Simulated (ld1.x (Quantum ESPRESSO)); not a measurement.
Pseudopotential generation for Al: ultrasoft, LDA (PZ), scalar-relativistic.

Al, ultrasoft, made with ld1.x (Quantum ESPRESSO) 7.5 (LDA (PZ), scalar-relativistic). Core [He], reference 2s2 2p6 3s1.75 3p1.25. Waves: 2s (bound): rcut 0.85, rcutus 0.95 bohr; 3s (bound): rcut 0.85, rcutus 0.95 bohr; 2p (bound): rcut 1.20, rcutus 1.30 bohr; 3p (bound): rcut 1.20, rcutus 1.30 bohr; 3d channel at -0.05 Ry: rcut 1.25, rcutus 1.45 bohr; 3d channel at 0.75 Ry: rcut 1.25, rcutus 1.45 bohr. Local part: all-electron potential smoothed inside 0.95 bohr (lloc = -1). Core correction: a·sin(br)/r model core inside 0.50 bohr. Augmentation charge: PSQ, radius 0.95 bohr.

All-electron outer shells of the reference configuration (LDA (PZ), scalar-relativistic, ld1.x):

| shell | level (eV) | outermost node (bohr) | outermost maximum (bohr) |
| --- | --- | --- | --- |
| 1s | -1504.78 | – | 0.08 |
| 2s | -107.96 | 0.17 | 0.50 |
| 2p | -70.17 | – | 0.43 |
| 3s | -8.06 | 0.80 | 2.06 |
| 3p | -2.96 | 0.82 | 2.61 |

**Question.** Does this generation succeed?

**Answer.** No. ld1.x (Quantum ESPRESSO) 7.5 stopped with "find_q: problem finding q": no Bessel wave vectors were found that match the logarithmic derivative at the chosen radius.

Cost: the run behind this lasted 0.59 s of wall time on one thread (processor not recorded).
